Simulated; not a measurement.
The berkelium ion Bk13+, 84 electrons, occupied as [Xe] 4f14 5d(3/2: 4, 5/2: 5) 5f(5/2: 3, 7/2: 0) 6s2 6p(1/2: 2, 3/2: 0) (not the ground configuration). Method: Dirac Kohn-Sham, relativistic LDA (MacDonald-Vosko exchange, VWN5 correlation), spin-unpolarised, spherical densities, finite nucleus; Fermi nuclear charge, rms radius 5.82 fm (estimated from 0.836 A^(1/3) + 0.57 fm); computed with a radial shooting solver on a logarithmic mesh with Libxc functionals.

Normalised radial functions P(r) = r R(r) (large component), r in bohr:

r            6s1/2    6p1/2
0.0007903   0.0831   0.0154
0.001054    0.0987   0.0198
0.001406    0.1158   0.0255
0.00186     0.1331   0.0330
0.002481    0.1502   0.0433
0.003309    0.1639   0.0572
0.004378    0.1703   0.0752
0.005839    0.1642   0.0997
0.007788    0.1386   0.1308
0.01031     0.0883   0.1668
0.01374     0.0073   0.2055
0.01833    -0.0967   0.2356
0.02426    -0.1966   0.2386
0.03235    -0.2516   0.1888
0.04315    -0.1998   0.0639
0.05709    -0.0198  -0.1193
0.07614     0.2306  -0.2937
0.1016      0.3524  -0.3098
0.1344      0.1595  -0.0726
0.1792     -0.2765   0.3114
0.2371     -0.4829   0.4515
0.3163     -0.0837   0.0714
0.4218      0.5677  -0.5260
0.5582      0.5832  -0.5932
0.7444     -0.2564   0.1281
0.9929     -1.0649   0.9512
1.314      -1.0511   1.0761
1.752      -0.5043   0.5967
2.337      -0.1141   0.1609
3.092      -0.0113   0.0197
4.124      -0.0003   0.0008

6s1/2: eigenvalue -253.86 eV, 5 radial nodes at r = 0.0140, 0.0584, 0.150, 0.328, 0.692 bohr, <r> = 1.16 bohr, 90 % of the charge inside 1.61 bohr. 6p1/2: eigenvalue -227.19 eV, 4 radial nodes at r = 0.0479, 0.142, 0.327, 0.716 bohr, <r> = 1.23 bohr, 90 % of the charge inside 1.71 bohr.

Run time: the run behind this took 0.21 s of wall time on one thread (processor not recorded).
